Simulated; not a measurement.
Someone proposes this structure and relaxes it. [AlH2]+ (intended: SMILES [AlH2+]), every atom displaced at random, sigma 0.40 A.

```xyz
3

Al    -0.1755     0.3250     0.2784
H      0.1841    -1.9903    -0.0068
H     -0.0086     1.6653    -0.2716
```
Charge +1, spin multiplicity 1.

### Question
Does this structure survive relaxation with frozen-core CCSD(T)/cc-pVTZ, restricted as run, and what comes out?

### Answer
After 6 energy evaluations the energy has fallen by 48.9 kcal/mol and the intended bonds are there. Against the start: Newly counted as bonds: Al1–H2 (2.36 → 1.55 Å). The end point (D∞h): minimum.

Final geometry:
```xyz
3

Al     0.0000     0.0000     0.0000
H      0.0724    -1.5447     0.1291
H     -0.0724     1.5447    -0.1291
```

Bonds are judged by distance (1.2 times the sum of covalent radii, 1.32 for bridging hydrogen, 1.5 where pieces are held stiffly; atoms across a flat four-ring of two O, N, S or halogen bridges, and doubly bridged s-block atoms, are not joined).
